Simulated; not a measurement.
Reactions of C₄H₆F₂O, SMILES `FC1CCC(F)O1`.

Gas-phase electronic energies from the program, PBE0-D4/def2-TZVP geometries. CCSD(T)/CBS is the MP2 limit (def2-TZVPP, def2-QZVPP) plus CCSD(T) − MP2 in def2-TZVPP, frozen cores. This one scheme is used for every species, atoms too. For atomizations the MP2-based limit and the directly extrapolated one differ by several kJ/mol either way, and by 10 to 25 for some Ge, Se and Sn compounds, so smaller differences from it don't rank the levels. DFT in def2-TZVPP. Open shells (•) are unrestricted, without spin–orbit coupling. Spin–orbit coupling would lower the free atoms: a little for C, F, O.

```
                                        reaction  PBE0-D4 (kJ/mol)  HF/CBS(def2) (kJ/mol)  MP2/CBS(def2) (kJ/mol)  CCSD(T)/CBS(def2) (kJ/mol)
  `F[C@@H]1CC[C@H](F)O1` + H₂ → `FC1CCCO1` + H–F               -60                    -64                     -74                         -68
`F[C@@H]1CC[C@H](F)O1` → 4 C• + 2 F• + 6 H• + O•              5483                   3898                    5574                        5429
   `F[C@@H]1CC[C@H](F)O1` → `F[C@@H]1CCO[C@H]1F`                34                     32                      34                          32
          `F[C@@H]1CC[C@H](F)O1` → `FC1(F)CCOC1`                39                     37                      40                          38
`F[C@@H]1CC[C@H](F)O1` → `F[C@@H]1CO[C@@H](F)C1`                30                     30                      31                          29
   `F[C@@H]1CC[C@H](F)O1` → `F[C@H]1COC[C@@H]1F`                76                     72                      78                          75
```

Largest T1 diagnostic: 0.012, for `F[C@@H]1CCO[C@H]1F`.

Wall times of runs on species here (2 to 13 atoms): CCSD(T)/def2-QZVPP single point (2 runs), 0.15 to 0.75 s each on 2 threads; PBE0-D4/def2-TZVP relaxation (8 runs), 0.15 to 71 s each on 2 to 4 threads; MP2/def2-QZVPP single point (6 runs), 15 to 42 s each on 4 threads; CCSD(T)/def2-TZVPP single point (8 runs), 0.1 s to 19 min each on 2 to 4 threads. They ran on various AMD EPYC, Arm Neoverse and Intel Xeon processors (where recorded). Some hosts were shared with other jobs. The program was a development build.
